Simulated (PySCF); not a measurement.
Computed vibrations of [Pb(CH3)3]+

[Pb(CH3)3]+ (singlet). PySCF 2.14.0, RKS B3LYP, Pb def2-SVP with ECP60, C def2-SVP, H def2-SVP; non-relativistic Hamiltonian with scalar-relativistic core potentials where named; density fitting; no spin-orbit coupling. Central differences of gradients.

```xyz
13

Pb    0.0000    0.0000    0.0041
C     2.2515    0.0000   -0.0153
H     2.5526    0.0000   -1.0740
H     2.6000    0.9111    0.4870
H     2.6000   -0.9112    0.4870
C    -1.1258    1.9499   -0.0153
H    -1.2763    2.2106   -1.0740
H    -2.0890    1.7961    0.4870
H    -0.5109    2.7072    0.4870
C    -1.1258   -1.9499   -0.0153
H    -1.2763   -2.2106   -1.0740
H    -0.5109   -2.7072    0.4870
H    -2.0891   -1.7961    0.4870
```

Run from Python with OMP_NUM_THREADS=2. Where DIIS fails, smearing, a level shift and second-order steps follow.
It took 80 s on 2 threads of Intel(R) Xeon(R) 6975P-C (Granite Rapids) (shared host).

(1) What are the harmonic wavenumbers and infrared intensities?

(2) Is this a minimum?

Answers

(1) Modes are labelled in C3v; negative numbers are unstable modes, those under 60 cm⁻¹ near the noise; a finer grid moves soft modes by up to 10 cm⁻¹.
```tsv
cm⁻¹	km/mol	symmetry
-70	–	a2
-63	–	e
-63	–	e
108	1.2	e
108	1.2	e
111	0.7	a1
419	0.1	a1
464	3.6	e
464	3.6	e
690	1.6	e
690	1.6	e
730	0.0	a2
797	31.9	a1
811	65.9	e
811	65.9	e
1176	19.9	e
1176	19.9	e
1206	1.0	a1
1404	0.0	a2
1408	4.4	e
1408	4.4	e
1413	2.2	e
1413	2.2	e
1423	27.1	a1
3052	6.5	e
3052	6.5	e
3054	0.3	a1
3173	0.0	e
3173	0.0	e
3175	12.1	a1
3203	0.0	a2
3204	11.0	e
3204	11.0	e
```

(2) No: 3 unstable; the lowest moves the atoms so:
```
Pb   0.00  0.00  0.00
C    0.00  0.00  0.00
H    0.00  0.35  0.00
H   -0.01 -0.16  0.29
H    0.01 -0.16 -0.29
C    0.00  0.00  0.00
H   -0.30 -0.17  0.00
H    0.14  0.07  0.29
H    0.13  0.09 -0.29
C    0.00  0.00  0.00
H    0.30 -0.17  0.00
H   -0.13  0.09  0.29
H   -0.14  0.07 -0.29
```
